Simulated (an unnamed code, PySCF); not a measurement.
Gas-phase reaction (SMILES): [CH3][SnH]([CH3])[CH3] + [H][H] (H2) → [CH3][SnH2][CH3] + C (CH4); hydrogen cleaves one Sn-C bond, a model of a ligand-exchange step.

Geometries: B3LYP-D3(BJ)/def2-TZVP minima from the unnamed code. Cores are frozen in the correlated levels unless marked. No spin-orbit coupling. The frozen core is the preceding noble-gas configuration, with the filled d and f shells of earlier blocks. In def2 rows, elements after Kr have scalar-relativistic effective core potentials. CBS marks a two-point X^-3 extrapolation of the correlation energy; Hartree-Fock from the larger set. Thermal terms are rigid-rotor harmonic-oscillator values from B3LYP-D3(BJ) frequencies (unnamed code or PySCF) at 298.15 K and 1 atm. 1 Eh = 627.5095 kcal/mol.

```csv
species,"E, CCSD(T)/CBS(def2-TZVPPD,def2-QZVPPD) (unnamed code) (Eh)","E, wB97M-V/def2-TZVPD (unnamed code) (Eh)",H - E (Eh)
[CH3][SnH]([CH3])[CH3],-333.62007,-334.53663,0.12385
[H][H] (H2),-1.17452,-1.16077,0.01336
[CH3][SnH2][CH3],-294.35251,-295.22340,0.09269
C (CH4),-40.45806,-40.49098,0.04840
```

**Question.** Work out ΔE and ΔH at 298.15 K at the first level, then ΔH at the second.

**Answer.** 
1. ΔE = [(-294.35251) + (-40.45806)] - [(-333.62007) + (-1.17452)] = -0.01598 Eh = -10.0 kcal/mol at CCSD(T)/CBS(def2-TZVPPD,def2-QZVPPD).
2. The terms H - E add up to 0.00388 Eh, so ΔH = (-0.01598 + (0.00388))×627.5095 = -7.6 kcal/mol.
3. At wB97M-V/def2-TZVPD the same steps give ΔE = -10.7 and ΔH = -8.2 kcal/mol, a shift of -0.6 from the first level.
4. These values are not checked against measurement here, since the tables used lack a sound gas-phase enthalpy of formation for at least one species.
